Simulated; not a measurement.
Ideal-gas functions of Br2H2OSn (`[OH][SnH]([Br])[Br]`) at 298.15 K and 1 bar, from a frequency run at PBE0-D4/def2-TZVP.

Molar mass 296.53 g/mol, point group Cs (symmetry number 1), electronic degeneracy 1, moments of inertia 252.423, 661.056, 842.909 u Å². Harmonic wavenumbers (cm⁻¹, unscaled): 76, 108, 137, 190, 255, 274, 539, 552, 649, 874, 2004, 3882.

Use S(trans) = R[1.5 ln M + 2.5 ln T − 1.1517]; rotational temperatures θ = 24.2544 K / I; S(rot) = R[ln(√π/σ · √(T³/θAθBθC)) + 1.5]; for each mode x = 1.438777 ν̃/T, S = R[x/(eˣ − 1) − ln(1 − e⁻ˣ)] and H = RT x/(eˣ − 1); 1 cm⁻¹ = 0.0119627 kJ/mol; R = 8.31446 J/(mol·K).

Q: By hand: the entropy, in J/(mol·K).

A: Translation 179.8. Rotation: θ = 0.0961, 0.0367, 0.0288 K, giving 126.5. Vibration, mode by mode: 16.70, 13.83, 11.90, 9.32, 7.10, 6.57, 2.37, 2.26, 1.56, 0.65, 0.01, 0.00, in all 72.3. Electronic 0.0. Sum 378.6 J/(mol·K).

Q: By hand: H − E and G − E in kJ/mol, counted from the electronic energy.

A: Zero-point energy ½ × 9540 × 0.0119627 = 57.1; thermal vibration 11.2; translation, rotation and pV give 4 RT = 9.9. H − E = 78.2 kJ/mol, and G − E = 78.2 − 298.15 × 378.6/1000 = -34.7 kJ/mol.

Vibration gives 19 % of the entropy, 42.4 J/(mol·K) of it from the modes under 150 cm⁻¹: soft modes count most, and the harmonic formula is weakest for them. The sum counts one conformer and one mirror image; others add a mixing term.

Wall times of runs on this molecule (6 atoms): PBE0-D4/def2-TZVP relaxation, 30 s; PBE0-D4/def2-TZVP vibrational analysis, 1.8 min. They ran on 4 threads of Arm Neoverse V2. The hosts were shared, so the times are rough. The program was a development build.
